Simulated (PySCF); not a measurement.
BiF₃, triplet, at a GFN2-xTB geometry (such geometries of metal compounds can be far from the true shape) (a higher spin typed on purpose: for a closed-shell molecule this is an excited state) (core potentials on Bi); PBE0/def2-SVP, IEF-PCM(water) (PySCF).

This input is right and runs as meant.

Input for PySCF:
```python
from pyscf import gto, scf, dft, solvent

mol = gto.M(
    atom='''
Bi    0.00000000    0.00000000   -0.00000000
F    -1.74736879   -1.37539399    0.03711422
F    -0.31743573    2.20126518   -0.00706694
F     2.06480452   -0.82587120   -0.03004728
''',
    basis='def2-svp',
    ecp={'Bi': 'def2-svp'},
    spin=2,
    verbose=4,
)

mf = dft.UKS(mol)
mf.xc = 'pbe0'
mf = mf.PCM()
mf.with_solvent.method = 'IEF-PCM'
mf.with_solvent.eps = 78.3553
mf.kernel()
```

It converges to -513.56226 Eh.

Edit:
```diff
 mf = mf.PCM()
-mf.with_solvent.method = 'IEF-PCM'
+mf.with_solvent.method = 'IEFPCM-SMD'
 mf.with_solvent.eps = 78.3553
```

Problem. What does the program do after this edit?

Solution. The model's name is misspelt. The program stops before any SCF cycle: `RuntimeError: Unknown implicit solvent model: IEFPCM-SMD`.

Edit:
```diff
 mf.xc = 'pbe0'
-mf = mf.PCM()
-mf.with_solvent.method = 'IEF-PCM'
-mf.with_solvent.eps = 78.3553
+mf.PCM()
 mf.kernel()
```

Problem. Predict the outcome of the edited job.

Solution. mf.PCM() returns a new object, which wasn't kept. The run ends without an error, but with the wrong result: -513.55108 Eh against -513.56226 Eh for the correct input (7.02 kcal/mol).

Edit:
```diff
 mf.with_solvent.method = 'IEF-PCM'
-mf.with_solvent.eps = 78.3553
+mf.with_solvent.eps = 'water'
 mf.kernel()
```

Problem. What does the program do after this edit?

Solution. Eps was given the solvent's name. The program stops before any SCF cycle: `TypeError: unsupported operand type(s) for -: 'str' and 'float'`.
